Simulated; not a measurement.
Reactions of `C[SiH2]CSS`.

Computed with an electronic-structure code on PBE0-D4/def2-TZVP structures; ΔE is electronic, products minus reactants. CBS: MP2 limit from def2 TZ/QZ plus the TZ coupled-cluster correction, frozen cores. This one scheme is used for every species. Functionals use def2-TZVPP. Elements past krypton have def2 core potentials. For As, Sb outer-core shells are correlated without core-valence functions, which leaves a few kJ/mol of doubt a bond. Scalar relativity is left out up to krypton. Each species was taken in one conformer, which may not be the lowest.

```csv
reaction,ωB97X-V (eV),r2SCAN-D4 (eV),HF/CBS(def2) (eV)
`C[SiH2]CSS` + `[SH][SbH2]` → `C[SiH2][S][SbH2]` + `CSS`,-0.71,-0.74,-0.79
`C[SiH2]CSS` + arsine → `C[SiH2][AsH2]` + `CSS`,-0.34,-0.37,-0.41
`C[SiH2]CSS` + `BN` → `BN[SiH2]C` + `CSS`,-0.48,-0.46,-0.69
`C[SiH2]CSS` + CH₃NH₂ → `CNCSS` + `C[SiH3]`,0.38,0.37,0.38
`C[SiH2]CSS` + ethanol → `CCO[SiH2]C` + `CSS`,-1.02,-1.02,-1.27
`C[SiH2]CSS` + arsine → `C[SiH2]C[AsH2]` + `SS`,-0.09,-0.05,-0.18
```

Question: Give the CCSD(T)/CBS values in the same order. (An estimate is asked.)

Answer: the program gave: -0.74, -0.35, -0.48, 0.43, -1.00, -0.11 eV.

Largest T1 diagnostic: 0.013, for `[SH][SbH2]`.

Wall-clock times of runs on species here: PBE0-D4/def2-TZVP vibrational analysis (10 runs), 4.7 s to 3.8 min each. They ran on 2 to 4 threads of Arm Neoverse V1 or Arm Neoverse V2 (where recorded). Some shared hosts; development build.
